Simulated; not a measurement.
All-electron atom: Ra45+ in [Kr] 4d7.

All-electron calculation, non-relativistic Kohn-Sham, TPSS, spin-polarised, spherical densities, point nucleus; open shells are filled with parallel spins first (spin-orbit coupling, left out, can overturn this in heavy ions); meta-GGA in the generalised Kohn-Sham scheme; relativity is left out, which matters for an element this heavy. Program: a radial shooting solver on a logarithmic mesh with Libxc functionals.

Energy parts (hartree):
part                       energy
total                 -21764.8928
kinetic                21762.3740
electron-nucleus      -48097.0982
Hartree                 4889.1576
exchange-correlation    -319.3262

Orbitals (lengths in bohr, moments of r in powers of bohr; r(90%) holds 90 % of the orbital's charge):
1s down: occ. 1; eigenvalue (hartree) -3443.293; <r^2> 0.0003946; <1/r> 87.46; r(90%) 0.0305
1s up: occ. 1; eigenvalue (hartree) -3443.293; <r^2> 0.0003946; <1/r> 87.46; r(90%) 0.0305
2s up: occ. 1; eigenvalue (hartree) -654.4259; <r^2> 0.006079; <1/r> 20.70; r(90%) 0.110
2s down: occ. 1; eigenvalue (hartree) -654.2632; <r^2> 0.006079; <1/r> 20.70; r(90%) 0.110
2p up: occ. 3; eigenvalue (hartree) -634.5049; <r^2> 0.004472; <1/r> 20.73; r(90%) 0.0980
2p down: occ. 3; eigenvalue (hartree) -634.3842; <r^2> 0.004471; <1/r> 20.73; r(90%) 0.0980
3s up: occ. 1; eigenvalue (hartree) -217.4164; <r^2> 0.03604; <1/r> 8.220; r(90%) 0.259
3s down: occ. 1; eigenvalue (hartree) -217.3608; <r^2> 0.03599; <1/r> 8.224; r(90%) 0.258
3p up: occ. 3; eigenvalue (hartree) -208.0743; <r^2> 0.03291; <1/r> 8.172; r(90%) 0.250
3p down: occ. 3; eigenvalue (hartree) -208.0089; <r^2> 0.03288; <1/r> 8.174; r(90%) 0.250
3d up: occ. 5; eigenvalue (hartree) -190.8900; <r^2> 0.02495; <1/r> 8.093; r(90%) 0.225
3d down: occ. 5; eigenvalue (hartree) -190.7627; <r^2> 0.02495; <1/r> 8.092; r(90%) 0.225
4s up: occ. 1; eigenvalue (hartree) -99.82960; <r^2> 0.1402; <1/r> 4.061; r(90%) 0.498
4s down: occ. 1; eigenvalue (hartree) -99.49542; <r^2> 0.1405; <1/r> 4.053; r(90%) 0.499
4p up: occ. 3; eigenvalue (hartree) -95.55679; <r^2> 0.1381; <1/r> 4.006; r(90%) 0.497
4p down: occ. 3; eigenvalue (hartree) -95.21610; <r^2> 0.1384; <1/r> 3.999; r(90%) 0.498
4d up: occ. 5; eigenvalue (hartree) -87.90989; <r^2> 0.1301; <1/r> 3.902; r(90%) 0.490
4d down: occ. 2; eigenvalue (hartree) -87.55727; <r^2> 0.1304; <1/r> 3.898; r(90%) 0.491

The highest occupied level is 4d down at -2382.6 eV. The density falls to 0.001 e/bohr^3 at r = 0.95 bohr. Spin moment in Bohr magnetons: 3. For comparison, the ionisation energy in NIST's Atomic Spectra Database is 2409 eV (theoretical). In exact Kohn-Sham theory the highest level is minus the ionisation energy, but local and semilocal functionals leave it too shallow, through self-interaction and a potential that decays too fast; potentials with the right tail come closer. Summed over all electrons, <r^2> = 2.580 bohr^2, which gives a Langevin (diamagnetic) susceptibility term of -2.04 x 10^-6 cm^3/mol.

The calculation behind this took 0.14 s of wall time on one thread (processor not recorded).
